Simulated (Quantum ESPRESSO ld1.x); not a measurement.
Input (ld1.x (Quantum ESPRESSO 7.5)):

```
 &input
    zed=103.0,
    iswitch=1,
    rel=1,
    lsd=1,
    dft='SLA-NOC',
    config='[Hg] 5f14 6p5 7p1',
    prefix='ld1',
    max_out_wfc=37,
    file_charge='ld1.rho',
 /
```

Command: `OMP_NUM_THREADS=1 ld1.x < ld1.in > ld1.out`

Output:

```
     Program LD1 v.7.5 starts

     --------------------------- All-electron run ----------------------------

     scalar relativistic calculation

     atomic number is103.00
     dft =SLA-NOC   lsd =1 sic =0 latt =0  beta=0.20 tr2=1.0E-14
     Exchange-correlation= SLA-NOC
                           (   1   0   0   0   0   0   0)
     mesh =2155 r(mesh) =  99.21319 a.u. xmin = -8.00 dx = 0.00800
     1 Ry =  13.60569312 eV, c = 137.03599908

     n l     nl                  e(Ry)          e(Ha)          e(eV)
     1 0     1S 1( 1.00)    -11338.5145     -5669.2573   -154268.3494
     2 0     2S 1( 1.00)     -2220.3346     -1110.1673    -30209.1917
     2 1     2P 1( 3.00)     -1753.1109      -876.5555    -23852.2891
     3 0     3S 1( 1.00)      -581.5144      -290.7572     -7911.9064
     3 1     3P 1( 3.00)      -455.2544      -227.6272     -6194.0520
     4 0     4S 1( 1.00)      -159.0658       -79.5329     -2164.2010
     4 1     4P 1( 3.00)      -118.1150       -59.0575     -1607.0358
     3 2     3D 1( 5.00)      -365.8252      -182.9126     -4977.3054
     5 0     5S 1( 1.00)       -39.0185       -19.5093      -530.8743
     5 1     5P 1( 3.00)       -25.7375       -12.8688      -350.1767
     4 2     4D 1( 5.00)       -84.0564       -42.0282     -1143.6450
     6 0     6S 1( 1.00)        -7.5393        -3.7697      -102.5778
     5 2     5D 1( 5.00)       -13.8931        -6.9466      -189.0258
     4 3     4F 1( 7.00)       -50.2549       -25.1274      -683.7527
     5 3     5F 1( 7.00)        -3.1519        -1.5759       -42.8836
     6 1     6P 1( 3.00)        -4.4399        -2.2199       -60.4077
     7 1     7P 1( 1.00)        -1.4711        -0.7356       -20.0157
     1 0     1S 2( 1.00)    -11338.5096     -5669.2548   -154268.2819
     2 0     2S 2( 1.00)     -2220.3318     -1110.1659    -30209.1529
     2 1     2P 2( 3.00)     -1753.1072      -876.5536    -23852.2380
     3 0     3S 2( 1.00)      -581.5121      -290.7561     -7911.8753
     3 1     3P 2( 3.00)      -455.2520      -227.6260     -6194.0193
     4 0     4S 2( 1.00)      -159.0619       -79.5310     -2164.1477
     4 1     4P 2( 3.00)      -118.1107       -59.0553     -1606.9776
     3 2     3D 2( 5.00)      -365.8228      -182.9114     -4977.2730
     5 0     5S 2( 1.00)       -39.0110       -19.5055      -530.7722
     5 1     5P 2( 3.00)       -25.7296       -12.8648      -350.0693
     4 2     4D 2( 5.00)       -84.0519       -42.0259     -1143.5839
     6 0     6S 2( 1.00)        -7.4836        -3.7418      -101.8198
     5 2     5D 2( 5.00)       -13.8806        -6.9403      -188.8556
     4 3     4F 2( 7.00)       -50.2508       -25.1254      -683.6966
     5 3     5F 2( 7.00)        -3.1176        -1.5588       -42.4177
     6 1     6P 2( 2.00)        -4.3675        -2.1837       -59.4224
     7 1     7P 2( 0.00)        -1.2947        -0.6474       -17.6158

     final scf error:  4.1E-15 reached in  27 iterations

     Etot =  -75034.268682 Ry,  -37517.134341 Ha,-1020893.233401 eV
     Total magnetization:    2.00 Bohr mag.

     Ekin =   94004.419595 Ry,   47002.209797 Ha, 1278995.285210 eV
     Encl = -195122.157463 Ry,  -97561.078732 Ha,-2654772.195943 eV
     Eh   =   27189.041308 Ry,   13594.520654 Ha,  369925.752351 eV
     Exc  =   -1105.572122 Ry,    -552.786061 Ha,  -15042.075020 eV

     normalization and overlap integrals

     s(1S/1S) =  1.000000  <r> =   0.0114  <r2> =    0.0002  r(max) =   0.0065
     s(1S/2S) = -0.072807
     s(1S/3S) = -0.031409
     s(1S/4S) = -0.016193
     s(1S/5S) = -0.008546
     s(1S/6S) = -0.003847
     s(2S/2S) =  1.000000  <r> =   0.0478  <r2> =    0.0027  r(max) =   0.0400
     s(2S/3S) = -0.021256
     s(2S/4S) = -0.010401
     s(2S/5S) = -0.005417
     s(2S/6S) = -0.002431
     s(2P/2P) =  1.000000  <r> =   0.0463  <r2> =    0.0026  r(max) =   0.0358
     s(2P/3P) = -0.015301
     s(2P/4P) = -0.007177
     s(2P/5P) = -0.003593
     s(2P/6P) = -0.001413
     s(2P/7P) = -0.000578
     s(3S/3S) =  1.000000  <r> =   0.1239  <r2> =    0.0176  r(max) =   0.1141
     s(3S/4S) = -0.007826
     s(3S/5S) = -0.003900
     s(3S/6S) = -0.001732
     s(3P/3P) =  1.000000  <r> =   0.1312  <r2> =    0.0200  r(max) =   0.1207
     s(3P/4P) = -0.006220
     s(3P/5P) = -0.002979
     s(3P/6P) = -0.001161
     s(3P/7P) = -0.000474
     s(4S/4S) =  1.000000  <r> =   0.2655  <r2> =    0.0795  r(max) =   0.2539
     s(4S/5S) = -0.002931
     s(4S/6S) = -0.001262
     s(4P/4P) =  1.000000  <r> =   0.2919  <r2> =    0.0967  r(max) =   0.2773
     s(4P/5P) = -0.002302
     s(4P/6P) = -0.000873
     s(4P/7P) = -0.000355
     s(3D/3D) =  1.000000  <r> =   0.1202  <r2> =    0.0169  r(max) =   0.0996
     s(3D/4D) = -0.004559
     s(3D/5D) = -0.001958
     s(5S/5S) =  1.000000  <r> =   0.5340  <r2> =    0.3188  r(max) =   0.5134
     s(5S/6S) = -0.000889
     s(5P/5P) =  1.000000  <r> =   0.6104  <r2> =    0.4183  r(max) =   0.5788
     s(5P/6P) = -0.000604
     s(5P/7P) = -0.000243
     s(4D/4D) =  1.000000  <r> =   0.3014  <r2> =    0.1044  r(max) =   0.2795
     s(4D/5D) = -0.001709
     s(6S/6S) =  1.000000  <r> =   1.1635  <r2> =    1.5107  r(max) =   1.0717
     s(5D/5D) =  1.000000  <r> =   0.7024  <r2> =    0.5604  r(max) =   0.6423
     s(4F/4F) =  1.000000  <r> =   0.2898  <r2> =    0.0973  r(max) =   0.2382
     s(4F/5F) = -0.000952
     s(5F/5F) =  1.000000  <r> =   0.9751  <r2> =    1.1442  r(max) =   0.7659
     s(6P/6P) =  1.000000  <r> =   1.4664  <r2> =    2.4123  r(max) =   1.3090
     s(6P/7P) = -0.000121
     s(7P/7P) =  1.000000  <r> =   3.4899  <r2> =   13.4948  r(max) =   3.2585
     s(1S/1S) =  1.000000  <r> =   0.0114  <r2> =    0.0002  r(max) =   0.0065
     s(1S/2S) = -0.072807
     s(1S/3S) = -0.031409
     s(1S/4S) = -0.016193
     s(1S/5S) = -0.008546
     s(1S/6S) = -0.003860
     s(2S/2S) =  1.000000  <r> =   0.0478  <r2> =    0.0027  r(max) =   0.0400
     s(2S/3S) = -0.021256
     s(2S/4S) = -0.010401
     s(2S/5S) = -0.005417
     s(2S/6S) = -0.002439
     s(2P/2P) =  1.000000  <r> =   0.0463  <r2> =    0.0026  r(max) =   0.0358
     s(2P/3P) = -0.015301
     s(2P/4P) = -0.007177
     s(2P/5P) = -0.003594
     s(2P/6P) = -0.001420
     s(2P/7P) = -0.000591
     s(3S/3S) =  1.000000  <r> =   0.1239  <r2> =    0.0176  r(max) =   0.1141
     s(3S/4S) = -0.007826
     s(3S/5S) = -0.003900
     s(3S/6S) = -0.001738
     s(3P/3P) =  1.000000  <r> =   0.1312  <r2> =    0.0200  r(max) =   0.1207
     s(3P/4P) = -0.006220
     s(3P/5P) = -0.002979
     s(3P/6P) = -0.001166
     s(3P/7P) = -0.000485
     s(4S/4S) =  1.000000  <r> =   0.2655  <r2> =    0.0795  r(max) =   0.2539
     s(4S/5S) = -0.002931
     s(4S/6S) = -0.001266
     s(4P/4P) =  1.000000  <r> =   0.2919  <r2> =    0.0967  r(max) =   0.2773
     s(4P/5P) = -0.002302
     s(4P/6P) = -0.000877
     s(4P/7P) = -0.000363
     s(3D/3D) =  1.000000  <r> =   0.1202  <r2> =    0.0169  r(max) =   0.0996
     s(3D/4D) = -0.004559
     s(3D/5D) = -0.001959
     s(5S/5S) =  1.000000  <r> =   0.5340  <r2> =    0.3188  r(max) =   0.5134
     s(5S/6S) = -0.000891
     s(5P/5P) =  1.000000  <r> =   0.6103  <r2> =    0.4181  r(max) =   0.5788
     s(5P/6P) = -0.000607
     s(5P/7P) = -0.000249
     s(4D/4D) =  1.000000  <r> =   0.3014  <r2> =    0.1044  r(max) =   0.2795
     s(4D/5D) = -0.001710
     s(6S/6S) =  1.000000  <r> =   1.1612  <r2> =    1.5050  r(max) =   1.0632
     s(5D/5D) =  1.000000  <r> =   0.7019  <r2> =    0.5595  r(max) =   0.6423
     s(4F/4F) =  1.000000  <r> =   0.2898  <r2> =    0.0973  r(max) =   0.2382
     s(4F/5F) = -0.000957
     s(5F/5F) =  1.000000  <r> =   0.9688  <r2> =    1.1270  r(max) =   0.7598
     s(6P/6P) =  1.000000  <r> =   1.4613  <r2> =    2.3937  r(max) =   1.2986
     s(6P/7P) = -0.000124
     s(7P/7P) =  1.000000  <r> =   3.4868  <r2> =   13.5651  r(max) =   3.1812

     ------------------------ End of All-electron run ------------------------
```

Run on one thread of a shared host, so times are rough (Intel(R) Xeon(R) Processor @ 2.60GHz): 1 s of CPU time, 1.1 s wall, 27 iterations on 2155 mesh points.
